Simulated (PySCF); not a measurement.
Ionisation energy of At²⁺ by level of theory

At²⁺ [Xe] 4f14 5d10 6s2 6p3 (4S) → At³⁺ [Xe] 4f14 5d10 6s2 6p2 (3P), as a difference of total energies. All numbers are calculated (PySCF 2.14, scalar relativity by spin-free X2C-1e, in x2c-TZVPPall with one added diffuse shell each of s, p, d, f type (12s8p7d4f, 99 functions)). Correlated levels: valence: [Xe] 4f14 5d10 frozen; valence and next inner shell: [Kr] 4d10 4f14 frozen. The calculations carry no spin-orbit coupling.

Order these methods by the ionisation energy they give, lowest first.
A. PBE
B. UHF
C. r2SCAN
D. SCS-MP2 (valence)

B (28.267 eV), D (28.513 eV), A (28.660 eV), C (28.908 eV).

Spin-orbit coupling is strong in these open shells (close to jj coupling). The scalar numbers leave it out and a first-order estimate fails, so it can dominate the gap to the real levels.

Errors of the correlated levels include the incompleteness of this basis and the frozen core.

For comparison: 26.58 ± 0.05 eV (semi-empirical (NIST evaluation); NIST Atomic Spectra Database, ionization energies).
